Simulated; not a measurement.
The numbers below are computed, except where a source is named.
All-electron atom: Am V in [Rn] 5f5 (the NIST ground configuration).

Level of theory: scalar-relativistic Kohn-Sham, PBE, spin-unpolarised, spherical densities, finite nucleus; Fermi nuclear charge, rms radius 5.9048 fm (a radial shooting solver on a logarithmic mesh with Libxc functionals).

Energy parts (eV):
| part | energy |
|---|---|
| total | -826225.42 |
| kinetic | 983795.57 |
| electron-nucleus | -2098622.29 |
| Hartree | 302169.62 |
| exchange-correlation | -13568.33 |

Orbitals (lengths in bohr, moments of r in powers of bohr; r(90%) holds 90 % of the orbital's charge):
\begin{tabular}{lrrrr}
orbital & occ. & eigenvalue (eV) & <r^2> & r(90%) \\ \hline
1s & 2 & -125444.6 & 0.0002390 & 0.0242 \\
2s & 2 & -23785.49 & 0.003554 & 0.0854 \\
2p & 6 & -19554.75 & 0.003231 & 0.0840 \\
3s & 2 & -6101.422 & 0.02276 & 0.207 \\
3p & 6 & -4935.424 & 0.02471 & 0.218 \\
3d & 10 & -3969.863 & 0.02063 & 0.206 \\
4s & 2 & -1616.609 & 0.1043 & 0.435 \\
4p & 6 & -1235.976 & 0.1227 & 0.474 \\
4d & 10 & -868.9940 & 0.1333 & 0.503 \\
4f & 14 & -486.4242 & 0.1299 & 0.515 \\
5s & 2 & -397.7468 & 0.4376 & 0.882 \\
5p & 6 & -277.9259 & 0.5578 & 1.00 \\
5d & 10 & -155.8323 & 0.7616 & 1.19 \\
5f & 5 & -44.6658 & 1.668 & 1.85 \\
6s & 2 & -92.1379 & 2.029 & 1.91 \\
6p & 6 & -62.0764 & 2.970 & 2.32 \\
6d & 0 & -33.9329 & 5.603 & 3.24 \\
7s & 0 & -31.9141 & 9.327 & 4.05 \\
7p & 0 & -24.1286 & 13.51 & 4.87 \\
\end{tabular}

The highest occupied level is 5f at -44.666 eV. The electron density at the nucleus is 8.752e+06 e/bohr^3 (large components only). For comparison, the ionisation energy in NIST's Atomic Spectra Database is 50 eV (theoretical). In exact Kohn-Sham theory the highest level is minus the ionisation energy, but local and semilocal functionals leave it too shallow, through self-interaction and a potential that decays too fast; potentials with the right tail come closer. The density falls to 0.001 e/bohr^3 at r = 3.32 bohr. Summed over all electrons, <r^2> = 46.58 bohr^2, which gives a Langevin (diamagnetic) susceptibility term of -36.9 x 10^-6 cm^3/mol.

Run on one thread of a shared host, so times are rough (AMD EPYC 7R43 64-Core Processor): 0.18 s of CPU time, 0.18 s wall, 15 iterations on 2266 mesh points.

Beside tabulated values, note that spin-unpolarised runs miss the spin-polarisation part of the exchange energy of open shells, and scalar-relativistic runs lack spin-orbit coupling.
